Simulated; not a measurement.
Input (CCSD(T)/def2-SVP):

Input:
```yaml
crystal:
  periodic: [false, false, false]
  atoms:
    - {symbol: Bi, position_ang: [-0.25936826, -0.14047736, 0.35475257]}
    - {symbol: Cl, position_ang: [-0.27877501, 1.98066989, -0.88423080]}
    - {symbol: Cl, position_ang: [1.54510241, -1.29480986, -0.84779644]}
basis:
  gaussian:
    orbitals: def2-SVP
magnetization: {spin_polarized: true, initial_magnetization: 1}
correlation: {method: ccsd_t, electrons: outside_noble_gas}
```

Output:

```
Functional definition: HF
integrals: 0.05 GiB planned
649 factors; integrals over basis functions are off by at most 2.4e-4 eV
mean field: 0.23 GiB planned
mean field evaluation 1: about -30811.2557 eV, gradient 1.3e1 eV
mean field evaluation 2: about -30811.2674 eV, gradient 1.3e1 eV
mean field evaluation 4: about -30812.5659 eV, gradient 1.1e0 eV
mean field evaluation 8: about -30812.5902 eV, gradient 2.1e-3 eV
mean field evaluation 16: about -30812.5514 eV, gradient 1.1e0 eV
mean field evaluation 32: about -30809.6521 eV, gradient 8.9e-4 eV
mean field evaluation 64: about -30809.5685 eV, gradient 9.1e-1 eV
mean field -30812.59022603 eV, -1132.3418052829 hartree, gradient 1.4e-6 eV, S^2 0.759506; 2 other end points of the search recorded, 0 dependent functions left out
determinant -30812.59022603 eV, -1132.3418052829 hartree, with singles and doubles -30822.27478191 eV, -1132.6977061471 hartree
determinant -30809.65211590 eV, -1132.2338317271 hartree, with singles and doubles -30819.53345306 eV, -1132.5969641699 hartree
determinant -30809.58273931 eV, -1132.2312821846 hartree, with singles and doubles -30819.44806573 eV, -1132.5938262434 hartree
19 core orbitals not correlated
reference -30812.59022603 eV, -1132.3418052829 hartree; 10, 9 occupied and 33, 34 virtual orbitals, 649 factors
second order -8.85393045 eV of doubles, -0.00000000 eV of singles
coupled cluster: 0.14 GiB planned
cycle   1  -9.68453143 eV  change    2.4e-5 eV  update   7.1e-4
cycle   2  -9.68462373 eV  change   -9.2e-5 eV  update   4.4e-4
cycle   3  -9.68457727 eV  change    4.6e-5 eV  update   2.3e-4
cycle   4  -9.68458717 eV  change   -9.9e-6 eV  update   4.2e-5
cycle   5  -9.68463775 eV  change   -5.1e-5 eV  update   1.2e-5
cycle   6  -9.68465180 eV  change   -1.4e-5 eV  update   4.4e-6
perturbative correction -0.23999635 eV, -0.0088197033 hartree
Total energy: -30822.51487419 eV, -1132.7065293754 hartree
```

It need not be the lowest isomer of its formula.
